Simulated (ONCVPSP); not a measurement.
## Re (Z = 75) ONCV: all-electron and pseudo phase curves

```json
{"Element": "Re", "Generator": "ONCVPSP 4.0.1", "Type": "optimised norm-conserving Vanderbilt (ONCV)", "Functional": "BLYP", "Relativity": "fully relativistic", "Frozen core": "[Kr] 4d10 4f14", "Valence charge": "15", "Reference configuration": "5s2 5p6 5d5 6s2", "Partial waves": "5s+6s: rc 1.95 bohr, ncon 3, nbas 6, qcut 6.4 1/bohr, 2 projectors; 5p: rc 1.70 bohr, ncon 3, nbas 8, qcut 7.8 1/bohr, 2 projectors, debl 2.8 Ha; 5d: rc 2.70 bohr, ncon 4, nbas 9, qcut 6.7 1/bohr, 2 projectors, debl 2.2 Ha", "Local potential": "polynomial inside 1.50 bohr (lpopt 5, dvloc0 -1 Ha)", "Core correction": "polynomial model core, fcfact 0.4"}
```

Open shells are filled in proportion to 2j + 1.

The phase is arctan(r·R′/R) of the radial function R(r), unwrapped; energies in Ha, scanned from -5 to 5 Ha. A pole is an energy at which the radial function vanishes at the test radius. The pseudo phase is shifted by a multiple of π to meet the all-electron one at the reference energy, and phase errors are pseudo minus all-electron; the curves can meet again beyond the range given. Levels narrower than the energy grid can be missing from the lists of poles.

| channel | radius (bohr) | reference energy (Ha) | poles, all-electron | poles, pseudo | unbroken range about the reference energy with phases within 0.05 rad | phase error 1 Ha above the reference energy (rad) |
| --- | --- | --- | --- | --- | --- | --- |
| s | 1.97 | -0.21 | -2.99, 3.62 | -2.99, 3.35 | below 4.1 | -0.002 |
| p3/2 | 1.73 | -1.61 | -0.83 | -0.83 | the whole range | -0.000 |
| p1/2 | 1.73 | -2.01 | -1.46 | -1.46 | the whole range | -0.000 |
| d5/2 | 2.74 | -0.18 | 0.05, 2.92 | 0.05, 2.93 | below 4.7 | +0.002 |
| d3/2 | 2.74 | -0.21 | -0.01, 2.85 | -0.01, 2.85 | below 4.4 | +0.003 |

Phases in the p1/2 channel:

```tsv
E (Ha)	all-electron	pseudo
-4.96	1.280	1.280
-4.72	1.263	1.263
-4.48	1.242	1.242
-4.24	1.217	1.217
-4.00	1.184	1.184
-3.76	1.140	1.140
-3.52	1.078	1.078
-3.28	0.982	0.982
-3.04	0.815	0.815
-2.80	0.477	0.477
-2.56	-0.201	-0.201
-2.32	-0.894	-0.894
-2.08	-1.247	-1.247
-1.84	-1.423	-1.423
-1.60	-1.526	-1.526
-1.36	-1.597	-1.597
-1.12	-1.652	-1.652
-0.88	-1.698	-1.698
-0.64	-1.739	-1.739
-0.40	-1.780	-1.780
-0.16	-1.821	-1.822
0.08	-1.867	-1.867
0.32	-1.920	-1.920
0.56	-1.984	-1.984
0.80	-2.066	-2.066
1.04	-2.175	-2.175
1.28	-2.328	-2.328
1.52	-2.548	-2.548
1.76	-2.861	-2.861
2.00	-3.245	-3.246
2.24	-3.611	-3.613
2.48	-3.889	-3.892
2.72	-4.082	-4.084
2.96	-4.214	-4.216
3.20	-4.308	-4.311
3.44	-4.378	-4.381
3.68	-4.432	-4.435
3.92	-4.475	-4.478
4.16	-4.509	-4.513
4.40	-4.538	-4.542
4.64	-4.563	-4.567
4.88	-4.584	-4.588
```

Time and hardware: the ONCVPSP run behind this took 7 s on one thread (processor not recorded).
